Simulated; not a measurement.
Consider the ligand exchange at the Si–C bond: `[SiH3]C[SiH2]Cl` + `N[SiH](N)N` → `N[SiH](N)N[SiH3]` + `C[SiH2]Cl`.

Program: an electronic-structure code. Geometries: PBE0-D4/def2-TZVP. ΔE: electronic, gas phase. CCSD(T)/CBS is the MP2 limit (def2-TZVPP, def2-QZVPP) plus CCSD(T) − MP2 in def2-TZVPP, frozen cores. Functionals use def2-TZVPP. B3LYP here is the variant with VWN-RPA as its local correlation; programs differ in this. Each species was taken in one conformer, which may not be the lowest.

| level | ΔE (kJ/mol) |
| --- | --- |
| r2SCAN-D4 | -52.8 |
| r2SCAN | -52.3 |
| B3LYP | -53.8 |
| CCSD/def2-TZVPP | -54.5 |
| CCSD(T)/def2-TZVPP | -53.5 |
| HF/def2-QZVPP | -62.4 |
| HF/CBS(def2) | -62.5 |
| CCSD/CBS(def2) | -53.6 |

**Question.** What does CCSD(T)/CBS give? (Estimate.)

**Answer.** Computed: -52.7 kJ/mol. The listed levels differ from it by -0.1, 0.4, -1.1, -1.8, -0.8, -9.7, -9.8, -0.9 kJ/mol.

Largest T1 diagnostic among the species: 0.010.

In def2-TZVPP, CCSD(T) changes the Hartree–Fock value by +8.5 kJ/mol (the triples alone add +1.0 kJ/mol) and MP2 changes it by +7.6 kJ/mol.

CCSD(T)/CBS has its own doubt, a few kJ/mol and more with outer-core shells, so smaller differences from it don't rank the levels.

Wall-clock times of runs on species here (8 to 14 atoms): PBE0-D4/def2-TZVPP single point (4 runs), 2.2 to 5.5 s each; CCSD(T)/def2-TZVPP single point (4 runs), 33 s to 17 min each. They ran on 2 to 4 threads of Arm Neoverse V1 (where recorded). Some hosts were shared, so the times are rough. The program was a development build.
